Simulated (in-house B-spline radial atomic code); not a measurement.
Orbital energies and mean radii along the 68-electron series, configuration [Xe] 4f14. The effective charge is n√(-2ε), a non-relativistic measure. Computed with a B-spline radial code for spherical atoms: Dirac-Hartree-Fock, average of the configuration, finite nuclei.

For ions that NIST doesn't list, the configuration is carried over from the isoelectronic series.

| ion | Z | energy of 4d3/2 (Eh) | mean radius of 4d3/2 (bohr) | energy of 4f5/2 (Eh) | mean radius of 4f5/2 (bohr) | energy of 4f7/2 (Eh) | mean radius of 4f7/2 (bohr) | energy of 5s1/2 (Eh) | mean radius of 5s1/2 (bohr) | effective charge of 4d3/2 |
| --- | --- | --- | --- | --- | --- | --- | --- | --- | --- | --- |
| Db37+ | 105 | -91.332 | 0.28113 | -71.602 | 0.27019 | -70.641 | 0.27504 | -61.374 | 0.48791 | 54.061 |
| Sg38+ | 106 | -94.975 | 0.27699 | -74.799 | 0.26587 | -73.783 | 0.27073 | -64.111 | 0.47884 | 55.129 |
| Bh39+ | 107 | -98.689 | 0.27296 | -78.06 | 0.26169 | -76.986 | 0.26655 | -66.918 | 0.47002 | 56.196 |
| Hs40+ | 108 | -102.47 | 0.26903 | -81.383 | 0.25764 | -80.25 | 0.26251 | -69.795 | 0.46143 | 57.264 |
| Mt41+ | 109 | -106.33 | 0.2652 | -84.77 | 0.25372 | -83.575 | 0.2586 | -72.743 | 0.45308 | 58.331 |
| Ds42+ | 110 | -110.25 | 0.26148 | -88.22 | 0.24992 | -86.96 | 0.25481 | -75.764 | 0.44495 | 59.397 |
| Rg43+ | 111 | -114.25 | 0.25784 | -91.732 | 0.24623 | -90.406 | 0.25114 | -78.862 | 0.43702 | 60.464 |
| Cn44+ | 112 | -118.31 | 0.2543 | -95.308 | 0.24265 | -93.912 | 0.24758 | -82.035 | 0.42928 | 61.531 |
| Fl46+ | 114 | -126.66 | 0.24748 | -102.65 | 0.23581 | -101.1 | 0.24076 | -88.619 | 0.41435 | 63.664 |
| Mc47+ | 115 | -130.94 | 0.24419 | -106.41 | 0.23253 | -104.79 | 0.2375 | -92.035 | 0.40714 | 64.73 |
| Lv48+ | 116 | -135.29 | 0.24098 | -110.24 | 0.22935 | -108.54 | 0.23433 | -95.533 | 0.4001 | 65.797 |
| Ts49+ | 117 | -139.71 | 0.23785 | -114.13 | 0.22625 | -112.34 | 0.23125 | -99.118 | 0.39321 | 66.864 |
| Og50+ | 118 | -144.21 | 0.23478 | -118.08 | 0.22324 | -116.21 | 0.22826 | -102.79 | 0.38646 | 67.931 |

(1) How does the screening of 4d3/2 change?

Results:

(1) Z less the effective charge goes from 50.94 at Z = 105 to 50.07 at Z = 118.

Run times: 13 timed runs behind this took 0.7 to 1.6 s of wall time each (median 1 s), on one thread (processor not recorded).
